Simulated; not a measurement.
A nudged elastic band was laid between two geometries of C2H5ClSiTe (10 atoms, charge 0, multiplicity 1).

Level of theory: RKS PBE0-D4/def2-SVP.

```json
{
 "movable images": "5",
 "climbing image": "yes",
 "spring": "5.0 eV/Å²",
 "optimiser": "quadratic models (default)",
 "start path": "IDPP",
 "force threshold": "0.05 eV/Å",
 "iteration limit": "60",
 "end points": "relaxed"
}
```

Image 0:

```xyz
10
Properties=species:S:1:pos:R:3
Cl -2.067 -0.462 0.939
C -0.363 -0.336 0.448
Te 1.060 -1.123 1.850
C -0.086 -0.726 -1.012
Si 0.156 1.089 -0.650
H 0.990 0.219 2.833
H 0.761 -1.392 -1.213
H -0.982 -1.002 -1.581
H -0.902 2.020 -1.110
H 1.515 1.663 -0.500
```

Image 6:

```xyz
10
Properties=species:S:1:pos:R:3
Cl -2.052 0.059 1.059
C -0.343 0.065 0.566
Te 1.075 -0.204 2.147
C -0.066 -0.659 -0.759
Si 0.167 1.188 -0.851
H 0.847 -1.858 2.212
H 0.790 -1.341 -0.787
H -0.961 -1.073 -1.240
H -0.901 1.993 -1.488
H 1.526 1.780 -0.856
```

Q: Which bonds break or form, and what moves?

A: No bond is made or broken. The dihedral Cl1–C2–Te3–H6 goes from -79 to 79°.

Q: Give the energies along the band, and the barrier.

A: The forces met the threshold. The highest image is number 3 of 0 to 6, 4.0 kcal/mol above the first end and 4.2 kcal/mol above the last; the last end lies 0.3 kcal/mol below the first. A vibrational analysis at the climbing image gives one clearly imaginary mode, 240i cm⁻¹: a first-order saddle point.

```json
{"image": "0", "path coordinate (Å)": "0.00", "energy (kcal/mol)": "0.0", "dihedral Cl1–C2–Te3–H6 (°)": "-79"}
{"image": "1", "path coordinate (Å)": "0.59", "energy (kcal/mol)": "0.7", "dihedral Cl1–C2–Te3–H6 (°)": "-57"}
{"image": "2", "path coordinate (Å)": "1.18", "energy (kcal/mol)": "2.6", "dihedral Cl1–C2–Te3–H6 (°)": "-31"}
{"image": "3", "path coordinate (Å)": "1.77", "energy (kcal/mol)": "4.0", "dihedral Cl1–C2–Te3–H6 (°)": "-1"}
{"image": "4", "path coordinate (Å)": "2.36", "energy (kcal/mol)": "2.5", "dihedral Cl1–C2–Te3–H6 (°)": "30"}
{"image": "5", "path coordinate (Å)": "2.94", "energy (kcal/mol)": "0.5", "dihedral Cl1–C2–Te3–H6 (°)": "56"}
{"image": "6", "path coordinate (Å)": "3.52", "energy (kcal/mol)": "-0.3", "dihedral Cl1–C2–Te3–H6 (°)": "79"}
```

Q: What is the geometry of the highest image?

A: 
```xyz
10
Properties=species:S:1:pos:R:3
Cl -1.774 0.182 1.224
C -0.181 -0.015 0.477
Te 1.380 -0.525 1.914
C -0.173 -0.807 -0.832
Si 0.231 1.007 -1.037
H 0.318 -0.487 3.190
H 0.598 -1.580 -0.941
H -1.159 -1.153 -1.165
H -0.800 1.916 -1.590
H 1.644 1.412 -1.239
```

Q: What are the harmonic wavenumbers there?

A: 240i, 106, 175, 237, 273, 370, 442, 545, 618, 635, 672, 702, 784, 816, 906, 996, 1056, 1090, 1381, 2169, 2272, 2302, 3125, 3218 cm⁻¹.

Run time: 120 s on 2 threads of Intel(R) Xeon(R) Platinum 8488C (Sapphire Rapids) (shared host), peak memory 0.33 GiB.
